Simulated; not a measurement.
A set of 12 reactions (ligand exchange), with CCSD(T)/CBS values in kJ/mol:

| reaction | ΔE |
| --- | --- |
| `[AlH2][CH2][AlH2]` + `SBS` → `[AlH2][S]BS` + `[CH3][AlH2]` | -79.1 |
| `CC(Br)BS` + CH₃SH → `CSBS` + `CCBr` | -74.0 |
| `O[Si](Cl)(Cl)Cl` + `CC(C)N` → `CC(C)N[Si](Cl)(Cl)Cl` + H₂O | 26.6 |
| `N[SiH](O)CCl` + `N[SiH](O)O` → `N[Si@H](O)O[Si@@H](N)O` + `CCl` | -137.5 |
| `[AlH2][O][SiH2]Br` + `O[SiH3]` → `[SiH3]O[SiH2]Br` + `[OH][AlH2]` | 4.8 |
| `[SiH3][SnH]([Cl])[Cl]` + `O=C(O)[SeH]` → `O=C([SeH])O[SiH3]` + `[Cl][SnH2][Cl]` | -41.9 |
| `CC(F)[BH][AlH2]` + `CCNC` → `CC[N](C)[AlH2]` + `BC(C)F` | -93.8 |
| `[F][AlH][GeH3]` + `N=CBO` → `OB/C=[N]/[GeH3]` + `[F][AlH2]` | 43.9 |
| `[AlH2][O]/C=N\[SiH3]` + `N=CO` → `N=C[O][AlH2]` + `O/C=N/[SiH3]` | -2.5 |
| `CO[SiH2]C[SiH3]` + `O[SiH2]S` → `CO[SiH2]S[SiH2]O` + `C[SiH3]` | -73.4 |
| `FB(F)[Si](Cl)(Cl)Cl` + HCl → `Cl[Si](Cl)(Cl)Cl` + `FBF` | -119.6 |
| `[AlH2][NH][Si]1(Cl)CO1` + `CC(C)N` → `CC(C)[NH][AlH2]` + `N[Si]1(Cl)CO1` | 8.7 |

Gas-phase electronic energies from the program, PBE0-D4/def2-TZVP geometries. CCSD(T)/CBS adds triple-zeta CCSD(T) − MP2 to the extrapolated MP2 energy (def2 sets, frozen cores). This one scheme is used for every species. Double bonds are as drawn, so ΔE can hold a change between cis and trans. DFT in def2-TZVPP. B3LYP here is the variant with VWN-RPA as its local correlation; programs differ in this. Elements past krypton have def2 core potentials. For Br, Ge, Se, Sn outer-core shells are correlated without core-valence functions, which leaves a few kJ/mol of doubt a bond. Scalar relativity is left out up to krypton. One conformer a species, not always the lowest. Close contacts that the SMILES don't draw, and that count in the energies: Al···F 2.07 Å in `CC(F)[BH][AlH2]`.

Problem. Give the mean, mean absolute and largest difference (level minus CCSD(T)/CBS, kJ/mol) for: PBE0-D4, B3LYP-D4, ωB97M-V, B2PLYP, PBE, r2SCAN, PBE0, B3LYP, SCS-MP2/def2-TZVPP, CCSD(T)/def2-TZVPP, HF/def2-QZVPP, MP2/def2-QZVPP, SCS-MP2/def2-QZVPP, MP2/CBS(def2). (Estimate.)

Solution. The calculation gave: 
```json
{"level": "PBE0-D4", "mean": "2.8", "mean absolute": "4.6", "largest": "13.8"}
{"level": "B3LYP-D4", "mean": "-0.9", "mean absolute": "2.4", "largest": "5.3"}
{"level": "ωB97M-V", "mean": "0.3", "mean absolute": "1.5", "largest": "3.5"}
{"level": "B2PLYP", "mean": "-0.7", "mean absolute": "3.4", "largest": "10.6"}
{"level": "PBE", "mean": "6.2", "mean absolute": "8.7", "largest": "20.1"}
{"level": "r2SCAN", "mean": "1.6", "mean absolute": "3.9", "largest": "11.0"}
{"level": "PBE0", "mean": "4.4", "mean absolute": "6.3", "largest": "13.5"}
{"level": "B3LYP", "mean": "1.7", "mean absolute": "4.3", "largest": "16.1"}
{"level": "SCS-MP2/def2-TZVPP", "mean": "-3.2", "mean absolute": "4.5", "largest": "-13.4"}
{"level": "CCSD(T)/def2-TZVPP", "mean": "0.3", "mean absolute": "2.1", "largest": "-5.2"}
{"level": "HF/def2-QZVPP", "mean": "-3.7", "mean absolute": "10.7", "largest": "-22.6"}
{"level": "MP2/def2-QZVPP", "mean": "-3.9", "mean absolute": "3.9", "largest": "-11.6"}
{"level": "SCS-MP2/def2-QZVPP", "mean": "-3.5", "mean absolute": "4.2", "largest": "-12.4"}
{"level": "MP2/CBS(def2)", "mean": "-3.9", "mean absolute": "4.0", "largest": "-13.0"}
```

The largest T1 diagnostic in the set is 0.015, for `N=C[O][AlH2]` (customary mark 0.02).

CCSD(T)/CBS is a level of theory with its own doubt, and the functionals carry their triple-zeta basis error, so these figures describe this set and don't rank the functionals.

Wall-clock times of runs on species here (2 to 16 atoms): PBE0-D4/def2-TZVPP single point (47 runs), 0.2 to 8 s each on 2 to 4 threads, plus one NVIDIA H100 GPU for 4 of the runs; B97M-V/def2-TZVPP single point (36 runs), 0.55 to 19 s each on 2 to 4 threads, plus one NVIDIA H100 GPU for one of the runs; wB97M-V/def2-TZVPP single point (47 runs), 0.55 to 25 s each on 2 to 4 threads, plus one NVIDIA H100 GPU for 4 of the runs; PBE0-D4/def2-TZVP relaxation (47 runs), 0.65 s to 2.7 min each on 2 to 4 threads, plus one NVIDIA H100 GPU for 5 of the runs; CCSD(T)/def2-QZVPP single point (10 runs), 0.95 s to 9.2 min each on 2 to 4 threads, plus one NVIDIA H100 GPU for one of the runs; PBE0-D4/def2-TZVP vibrational analysis (36 runs), 0.8 s to 4.8 min each on 2 to 4 threads, plus one NVIDIA H100 GPU for 2 of the runs. They ran on various AMD EPYC, Arm Neoverse and Intel Xeon processors (where recorded). Some hosts and some GPUs were shared, so the times are rough. The program was a development build.
